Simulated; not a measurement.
WCp(C6H6) (C₁₁H₁₁W). The state is a doublet with charge 0. Geometry PBE-D4/def2-SVP, basis def2-TZVP.

| run | HOMO (eV) | LUMO (eV) |
| --- | --- | --- |
| A | -5.92 | 2.82 |
| B | -3.86 | -2.80 |
| C | -4.01 | -2.42 |
| D | -4.80 | -1.59 |

In the def2 sets W takes a core potential; there is no spin–orbit coupling.

HOMO and LUMO are taken over both spins.

**Question.** The runs used HF, PBE, PBE0, r2SCAN. Estimate which is which.

**Answer.** A HF (100 % exact exchange); B PBE (0 % exact exchange); C r2SCAN (0 % exact exchange); D PBE0 (25 % exact exchange). Exact exchange lowers occupied and raises empty levels; among semilocal functionals meta-GGAs tend to open the gap a little, and such runs are hard to tell apart. The gap grows from 1.07 eV (PBE) to 8.75 eV (HF). At HF/def2-TZVP the charge 0 doublet is spin-contaminated (final ⟨S²⟩ up to 0.90, 0.75 for a pure state).

Run times: 4 timed runs behind this (inputs of 23 atoms) took 44 to 91 s of wall time each, on 4 threads of Intel Xeon at 2.5 GHz. Among them: PBE-D4/def2-TZVP single point, 44 s. The hosts were shared with other jobs. The program was a development build.
